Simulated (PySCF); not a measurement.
**Finite-field polarisability of Fe+ (iron, charge +1)**

[Ar] 3d6 4s1, high-spin 6D determinant. Calculation: PySCF 2.14, in ANO-RCC-VTZP (6s5p3d2f1g, 59 functions); scalar relativity by spin-free X2C-1e. Frozen: [Ar]. Energy changes in a uniform field (μhartree):

| axis | F (au) | HF | MP2 | CCSD | CCSD(T) |
| --- | --- | --- | --- | --- | --- |
| x | 0.0025 | -102.253 | -91.446 | -92.891 | -92.581 |
| x | 0.005 | -408.940 | -365.796 | -371.548 | -370.310 |
| z | 0.0023 | -96.950 | -85.596 | -86.463 | -86.018 |
| z | 0.0046 | -387.619 | -342.324 | -345.764 | -343.989 |

By symmetry the remaining axis equals x.

Q: Derive α along x at CCSD(T) from the two fields.

A: With ΔE = −αF²/2 − γF⁴/24, α = −(16 ΔE(F) − ΔE(2F))/(6F²) = 29.63 bohr³.

Q: And the mean polarisability at each level?

A: The components xx, yy, zz at CCSD(T) are 29.63, 29.63, 32.52, the third axis being equal by symmetry to one of the two computed. Means: HF 34.04, MP2 30.30, CCSD 30.71, CCSD(T) 30.59 bohr³.

The basis has no added diffuse functions, which lowers α.
